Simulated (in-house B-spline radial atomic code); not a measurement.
Configurations of At²⁺, with energies counted from [Xe] 4f14 5d10 6s2 6p3. Computed with a B-spline radial code for spherical atoms: Dirac-Hartree-Fock, average of configuration, Fermi nucleus of rms radius 5.53912 fm. Energies include first-order Breit, QED and recoil terms.

Occupations are held fixed; configurations that lie above the ionisation limit could autoionise.

```tsv
configuration	E - E(ref) (eV)	highest orbital	its <r> (bohr)
[Xe] 4f14 5d10 6s2 6p2 6d1	13.683	6d5/2	3.776
[Xe] 4f14 5d10 6s2 6p2 7d1	19.781	7d5/2	7.618
[Xe] 4f14 5d10 6s1 6p3 10f1	40.086	10f7/2	34.44
[Xe] 4f14 5d9 6s2 6p3 7s1	51.247	7s1/2	4.303
[Xe] 4f14 5d9 6s2 6p3 8g1	64.129	8g7/2	28.53
[Xe] 4f13 5d10 6s2 6p3 9g1	228.75	9g7/2	37.02
[Kr] 4d9 4f14 5s2 5p6 5d10 6s2 6p3 7s1	528.06	7s1/2	4.277
[Kr] 4d9 4f14 5s2 5p6 5d10 6s2 6p3 6f1	537.02	6f7/2	7.81
[Kr] 4d9 4f14 5s2 5p6 5d10 6s2 6p3 8f1	540.04	8f7/2	18.85
```

Question: Order these further configurations by energy, lowest first.
A. [Xe] 4f13 5d10 6s2 6p3 7s1
B. [Xe] 4f14 5d10 6s1 6p3 7f1
C. [Kr] 4d9 4f14 5s2 5p6 5d10 6s2 6p3 10g1
D. [Xe] 4f13 5d10 6s2 6p3 10d1
E. [Xe] 4f14 5d10 6s1 6p3 6g1

Answer: B (37.836 eV), E (38.347 eV), A (215.38 eV), D (227.83 eV), C (541.72 eV).

Question: How far above the reference does [Xe] 4f14 5d10 6s1 6p3 6d1 lie?

Answer: 27.99 eV; its least bound orbital is 6d5/2 with <r> = 3.678 bohr.

Question: How far above the reference does [Kr] 4d9 4f14 5s2 5p6 5d10 6s2 6p3 8s1 lie?

Answer: 534.95 eV; its least bound orbital is 8s1/2 with <r> = 7.784 bohr.

Question: How far above the reference does [Kr] 4d9 4f14 5s2 5p6 5d10 6s2 6p3 9f1 lie?

Answer: 540.76 eV; its least bound orbital is 9f7/2 with <r> = 25.83 bohr.

Run times: 19 timed runs behind this took 1.7 to 7.8 s of wall time each (median 2.1 s), on one thread (processor not recorded).
